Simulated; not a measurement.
Reaction (substitution at a C–Si bond): `C[Si](C)(N)N` + `O[CH2][GaH2]` → `CO[CH2][GaH2]` + `C[SiH](N)N`

Program: an electronic-structure code. Geometries: PBE0-D4/def2-TZVP. ΔE: electronic, gas phase. CBS: MP2 limit from def2 TZ/QZ plus the TZ coupled-cluster correction, frozen cores. Functionals use def2-TZVPP. For Ga outer-core shells are correlated without core-valence functions, which leaves a few kJ/mol of doubt a bond. Scalar relativity is left out up to krypton. One conformer a species, not always the lowest.

CCSD(T)/CBS gives +19.7 kcal/mol.

(1) Another level gave +19.5 kcal/mol. Which?
A. BHLYP/def2-TZVPP
B. BLYP/def2-TZVPP
C. PBE-QIDH/def2-TZVPP
D. SCS-MP2/def2-TZVPP

Largest T1 diagnostic among the species: 0.012.

Answers

(1) C. PBE-QIDH 19.5, SCS-MP2/def2-TZVPP 18.3, BHLYP 17.3, BLYP 16.3 kcal/mol.

In def2-TZVPP, CCSD(T) changes the Hartree–Fock value by +2.9 kcal/mol (the triples alone add +0.1 kcal/mol) and MP2 changes it by +4.1 kcal/mol. The D4 term adds +1.0 kcal/mol with B3LYP and +0.6 kcal/mol with PBE0; it sums over pairs of atoms, weighted by their polarisabilities, and B3LYP, whose exchange is more repulsive, gets the larger term.

B3LYP here is the variant with VWN-RPA as its local correlation; programs differ in this.

CCSD(T)/CBS has its own doubt, a few kJ/mol and more with outer-core shells, so smaller differences from it don't rank the levels.

Wall-clock times of runs on species here (8 to 15 atoms): PBE0-D4/def2-TZVPP single point (4 runs), 1.9 to 2.9 s each; PBE0-D4/def2-TZVP relaxation (4 runs), 20 to 36 s each; PBE0-D4/def2-TZVP vibrational analysis (4 runs), 64 s to 2.3 min each; CCSD(T)/def2-TZVPP single point (4 runs), 33 s to 3 min each. They ran on 2 to 4 threads of various Arm Neoverse and Intel Xeon processors. The hosts were shared, and the program was a development build.
